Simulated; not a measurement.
Program: an electronic-structure code. Geometries: PBE0-D4/def2-TZVP. ΔE: electronic, gas phase. CCSD(T)/CBS is the MP2 limit (def2-TZVPP, def2-QZVPP) plus CCSD(T) − MP2 in def2-TZVPP, frozen cores. DFT in def2-TZVPP. def2 core potentials past Kr. For In, Mg outer-core shells are correlated without core-valence functions, which leaves a few kJ/mol of doubt a bond. One conformer a species, not always the lowest.

Consider the redistribution: `[F][In]([F])[Cl]` + `C[S][Mg][O][SiH3]` → `C[S][In]([F])[F]` + `[SiH3][O][Mg][Cl]`.

Is it downhill or uphill in electronic energy at CCSD(T)/CBS, and by how much? (Estimate.)

The calculation gave: Downhill: ΔE = -72.1 kJ/mol.

What do these levels give: PBE-D4, revPBE-D4, B97M-V, PBE0, CCSD(T)/def2-SVP, HF/CBS(def2)? (Best estimate.)

The calculation gave: PBE-D4 -71.1, revPBE-D4 -70.3, B97M-V -69.5, PBE0 -69.8, CCSD(T)/def2-SVP -68.9, HF/CBS(def2) -66.2 kJ/mol.

Largest T1 diagnostic among the species: 0.016.

In def2-TZVPP, CCSD(T) changes the Hartree–Fock value by −4.0 kJ/mol (the triples alone add +0.2 kJ/mol) and MP2 changes it by −7.5 kJ/mol. At CCSD(T), def2-SVP lies +3.3 kJ/mol from the extrapolated value and def2-TZVPP +2.3 kJ/mol.

Wall times of runs on species here: PBE0-D4/def2-TZVP vibrational analysis (4 runs), 45 s to 2.6 min each. They ran on 2 to 4 threads of AMD EPYC 7R13 or Arm Neoverse V1 (where recorded), plus one NVIDIA H100 GPU for one of the runs. Some shared hosts and GPUs; development build.
